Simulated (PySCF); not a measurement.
Po+: ionisation energy

Po+ [Xe] 4f14 5d10 6s2 6p3 (4S) → Po(2+) [Xe] 4f14 5d10 6s2 6p2 (3P), as a difference of total energies. Computed with PySCF 2.14 in cc-pVTZ-PP with ECP60MDF, with scalar relativity through the core potential. Correlated levels: valence: 5s2 5p6 5d10 frozen. The calculations carry no spin-orbit coupling.

```tsv
method	ionisation energy (eV)
UHF	17.475
M06-2X	18.023
TPSS	17.819
MP2 (valence)	17.824
SCS-MP2 (valence)	17.716
CCSD (valence)	17.832
CCSD(T) (valence)	17.851
```

Task: How much does correlation contribute at CCSD(T) (valence)?

Result: 17.851 − (17.475) = 0.376 eV, measured against UHF.

Spin-orbit coupling is strong in these open shells (close to jj coupling). The scalar numbers leave it out and a first-order estimate fails, so it can dominate the gap to the real levels.

Errors of the correlated levels include the incompleteness of this basis and the frozen core.

For comparison: 19.3 ± 1.7 eV (semi-empirical (NIST evaluation); NIST Atomic Spectra Database, ionization energies).
